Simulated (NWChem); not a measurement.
|  | SMILES | formula | geometry optimised at |
|---|---|---|---|
| A | C=C1CN[SiH2]1 | C3H7NSi | PBE0/def2-SVP |
| B | OC(=O)[C@@H](F)C | C3H5FO2 | PBE0/def2-SVP |
| C | ClC(Br)Br | CHBr2Cl | PBE-D3(BJ)/def2-SVP |
| D | O=C[Si](Cl)(Cl)Cl | CHCl3OSi | PBE-D3(BJ)/def2-SVP |

Q: Rank by solvation free energy in water, lowest first, as NWChem gives it at M06-2X/6-31G* with SMD on gas-phase geometries. Flexible species stand in one conformer each, which need not be the lowest.

A: B (-6.7 kcal/mol), C (-2.1 kcal/mol), D (-1.3 kcal/mol), A (0.0 kcal/mol)
